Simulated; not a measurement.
Trial structure: ZnCl2 (intended: SMILES [Cl][Zn][Cl]), all coordinates scaled by 1.25.

```xyz
3

Zn     0.1009    -0.0794     0.0908
Cl     1.8600     0.5059    -1.8464
Cl    -1.9609    -0.4265     1.7556
```
Charge 0, spin multiplicity 1.

Task: What does the optimisation end at, by PBE-D3(BJ)/def2-TZVP, restricted?

Result: After 8 energy evaluations the energy has fallen by 55.3 kcal/mol and the intended bonds are there. The end point (D∞h): minimum.

Final geometry:
```xyz
3

Zn    -0.0001     0.0000     0.0000
Cl     1.4977     0.3654    -1.4118
Cl    -1.4977    -0.3655     1.4119
```

Bonds are judged by distance (1.2 times the sum of covalent radii, 1.32 for bridging hydrogen, 1.5 where pieces are held stiffly; atoms across a flat four-ring of two O, N, S or halogen bridges, and doubly bridged s-block atoms, are not joined).
